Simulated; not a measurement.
Correlation energies from several functionals, in hartree. Species: Xe [Xe]; Cm55+ [Kr] 4d5; Rf4+ [Rn] 5f14. Calculated with a radial shooting solver on a logarithmic mesh with Libxc functionals: non-relativistic Kohn-Sham, PBE, spin-polarised, spherical densities, point nucleus. Every spin shell is full or empty, so the densities are truly spherical. Functionals are evaluated on that one density, not self-consistently.

| functional | Xe | Cm55+ | Rf4+ |
|---|---|---|---|
| PW92 | -5.1784 | -5.2311 | -11.044 |
| Wigner | -2.8816 | -2.2053 | -5.4703 |
| Chachiyo | -5.1111 | -5.1871 | -10.936 |
| LYP | -2.7456 | -2.3295 | -5.6493 |
| P86 | -3.3082 | -3.1731 | -7.4388 |
| PW91 | -3.1476 | -2.8331 | -7.1181 |
| AM05 | -4.8290 | -4.8942 | -10.471 |
| OP (B88) | -2.6664 | -2.3064 | -5.5863 |
| revTPSS | -2.9544 | -2.5248 | -6.6931 |
| B95 | -3.5543 | -3.6242 | -8.3555 |
| Tao-Mo | -2.8186 | -2.4338 | -6.5377 |

Cost: 3 timed runs behind this took 0.2 to 0.35 s of wall time each, on one thread (processor not recorded).
